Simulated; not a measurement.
Results of a calculation; reference values are marked as such.
All-electron atom: the iodine ion I3+ in [Kr] 4d9.75 5s2 5p2 5d0.25 (fractional occupations, a model configuration).

Level of theory: scalar-relativistic Kohn-Sham, RPBE, spin-polarised, spherical densities, finite nucleus; open shells are filled with parallel spins first (spin-orbit coupling, left out, can overturn this in heavy ions); Fermi nuclear charge, rms radius 4.75 fm (a radial shooting solver on a logarithmic mesh with Libxc functionals).

Energy parts (hartree):
| part | energy |
|---|---|
| total | -7113.75734 |
| kinetic | 7466.79278 |
| electron-nucleus | -17148.42592 |
| Hartree | 2748.13691 |
| exchange-correlation | -180.26112 |

Orbitals (lengths in bohr, moments of r in powers of bohr; r(90%) holds 90 % of the orbital's charge):
| orbital | occ. | eigenvalue (hartree) | <r> | r(90%) | <1/r> |
|---|---|---|---|---|---|
| 1s up | 1 | -1213.471 | 0.02722 | 0.0490 | 56.84 |
| 1s down | 1 | -1213.468 | 0.02722 | 0.0490 | 56.84 |
| 2s up | 1 | -188.6072 | 0.1172 | 0.181 | 13.02 |
| 2s down | 1 | -188.6024 | 0.1172 | 0.181 | 13.02 |
| 2p up | 3 | -169.4060 | 0.1025 | 0.167 | 12.46 |
| 2p down | 3 | -169.4007 | 0.1025 | 0.167 | 12.46 |
| 3s up | 1 | -39.11468 | 0.3140 | 0.461 | 4.669 |
| 3s down | 1 | -39.11042 | 0.3140 | 0.461 | 4.669 |
| 3p up | 3 | -32.89273 | 0.3120 | 0.468 | 4.438 |
| 3p down | 3 | -32.88776 | 0.3120 | 0.468 | 4.438 |
| 3d up | 5 | -23.58189 | 0.2885 | 0.453 | 4.200 |
| 3d down | 5 | -23.57592 | 0.2885 | 0.453 | 4.200 |
| 4s up | 1 | -7.93120 | 0.7387 | 1.06 | 1.889 |
| 4s down | 1 | -7.91460 | 0.7387 | 1.06 | 1.888 |
| 4p up | 3 | -5.97755 | 0.7898 | 1.15 | 1.731 |
| 4p down | 3 | -5.96082 | 0.7893 | 1.15 | 1.731 |
| 4d up | 5 | -3.12420 | 0.9124 | 1.39 | 1.452 |
| 4d down | 4.75 | -3.10325 | 0.9082 | 1.38 | 1.457 |
| 5s up | 1 | -1.78038 | 1.817 | 2.60 | 0.7173 |
| 5s down | 1 | -1.69617 | 1.811 | 2.60 | 0.7240 |
| 5p up | 2 | -1.32714 | 2.083 | 3.00 | 0.6183 |
| 5p down | 0 | -1.23982 | 2.102 | 3.05 | 0.6158 |
| 5d up | 0.25 | -0.74712 | 2.843 | 4.18 | 0.4502 |
| 5d down | 0 | -0.67898 | 2.928 | 4.28 | 0.4328 |

The highest occupied level is 5d up at -20.330 eV. The configuration is held as typed, so some empty levels lie below it. Summed over all electrons, <r^2> = 36.31 bohr^2, which gives a Langevin (diamagnetic) susceptibility term of -28.8 x 10^-6 cm^3/mol. The density falls to 0.001 e/bohr^3 at r = 3.74 bohr. Spin moment in Bohr magnetons: 2.5. The electron density at the nucleus is 2.572e+05 e/bohr^3 (large components only).

Run on one thread of a shared host, so times are rough (Arm Neoverse V2): 0.21 s of CPU time, 0.21 s wall, 14 iterations on 2213 mesh points.
